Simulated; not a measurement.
The numbers below are computed, except where a source is named.
Exchange energies: the exact (Fock) value of the Kohn-Sham orbitals and density-functional approximations, in hartree. Species: Pb3+ [Xe] 4f14 5d10 6s1; C4+ [He]; Rb [Kr] 5s1. Level of theory: non-relativistic Kohn-Sham, exchange-only B88, spin-polarised, spherical densities, point nucleus (a radial shooting solver on a logarithmic mesh with Libxc functionals). Every spin shell is full or empty, so the densities are truly spherical. Functionals are evaluated on that one density, not self-consistently.

functional      Pb3+       C4+        Rb
exact       -358.388  -3.51710  -97.7791
LDA          -344.85   -3.0216   -92.430
B88          -358.57   -3.4967   -97.842
PBE          -357.11   -3.4546   -97.378
RPBE         -357.54   -3.5142   -97.619
PW86         -356.91   -3.5176   -97.800
OPTX         -365.26   -3.5034   -98.660
WC           -356.13   -3.3845   -96.848
EV93         -356.51   -3.6613   -97.731
revTPSS      -355.13   -3.5216   -96.981
r2SCAN       -357.71   -3.5227   -97.756

Run times: 3 timed runs behind this took 0.09 to 0.4 s of wall time each, on one thread (processor not recorded).
